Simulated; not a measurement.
All-electron atom: the lawrencium ion Lr56+ in [Kr] 4d10 4f1. Calculated with a radial shooting solver on a logarithmic mesh with Libxc functionals: Dirac Kohn-Sham, LDA (Slater exchange, Perdew-Wang correlation), spin-unpolarised, spherical densities, finite nucleus; open shells are shared between the two j in proportion to 2j + 1; Fermi nuclear charge, rms radius 5.95 fm (estimated from 0.836 A^(1/3) + 0.57 fm).

Normalised radial functions P(r) = r R(r) (large component), r in bohr:

```
   r/bohr * 4d5/2 (the largest magnitude, 2.18, reaches the edge; | marks zero)
 0.001717                             *
 0.002218                             *
 0.002842                             *
 0.003672                             *
 0.004705                             *
 0.006078                             *
 0.007788                             *
  0.01006                             *
  0.01289                             |*
  0.01665                             | *
  0.02134                             |  *
  0.02757                             |    *
  0.03533                             |       *
  0.04563                             |           *
  0.05848                             |              *
  0.07554                             |                *
   0.0968                             |              *
    0.125                             |     *
   0.1602                      *      |
    0.207        *                    |
   0.2652  *                          |
   0.3426       *                     |
   0.4391                 *           |
   0.5672                         *   |
   0.7268                            *|
   0.9388                             *
    1.203                             *
```

4d5/2: eigenvalue -3613.9 eV, 1 radial node at r = 0.141 bohr, <r> = 0.275 bohr, 90 % of the charge inside 0.401 bohr.

Time and hardware: the calculation behind this took 0.15 s of wall time on one thread (processor not recorded).
